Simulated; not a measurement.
Coupled-cluster diagnostics for NiH2(CNMe)2 (C4H8N2Ni).

Geometry of the singlet (PBE0-D4/def2-SVP):

| atom | x (Å) | y (Å) | z (Å) |
| --- | --- | --- | --- |
| C1 | -1.0945 | -0.2454 | -1.1588 |
| C2 | -1.9993 | -2.5145 | -1.9846 |
| C3 | 0.7714 | 1.2010 | 0.7545 |
| C4 | 2.5182 | 0.9790 | 2.6382 |
| N5 | -1.4972 | -1.2920 | -1.5247 |
| N6 | 1.5683 | 1.0798 | 1.6157 |
| Ni7 | -0.4371 | 1.2938 | -0.5501 |
| H8 | -0.6032 | 2.8288 | -0.8269 |
| H9 | -1.1610 | 2.3939 | -1.4016 |
| H10 | -2.7132 | -2.3627 | -2.8109 |
| H11 | -2.5191 | -3.0495 | -1.1737 |
| H12 | -1.1819 | -3.1578 | -2.3480 |
| H13 | 2.9003 | 1.9734 | 2.9222 |
| H14 | 3.3715 | 0.3608 | 2.3159 |
| H15 | 2.0766 | 0.5115 | 3.5329 |

Correlated methods freeze 11 core orbitals; core or outer-core shells of Ni are correlated, in sets that lack core-valence functions. In the singlet, H8 and H9 lie 0.91 Å apart (atoms count from 1), so these atoms are partly bonded to each other. No other spin state of charge 0 was run. Another isomer (singlet) lies 0.59 eV lower at PBE0-D4/def2-TZVP; other spin states weren't run for this one.

Estimate the CCSD(T) correlation energy, the shares of MP2 and (T), T1 and the reference's ⟨S²⟩ for: charge 0, singlet, own geometry in def2-SVP; and the rough time on 4 threads of Arm Neoverse V1 on a shared host.


```tsv
state	basis	correlation (eV)	MP2 share (%)	(T) share (%)	T1	⟨S²⟩ (pure)	wall time	remarks
charge 0, singlet, own geometry	def2-SVP	-40.770	102.3	4.8	0.034	0.00 (0.00)	1.7 min	restricted SCF unstable
```
Customary marks for T1 are 0.02 (closed shells), 0.045 (open shells) and about 0.05 (3d metals). T1 exceeds 0.02 in 1 of 1 rows and 0.045 in 0; the higher it lies, the less the single-reference result can be trusted.
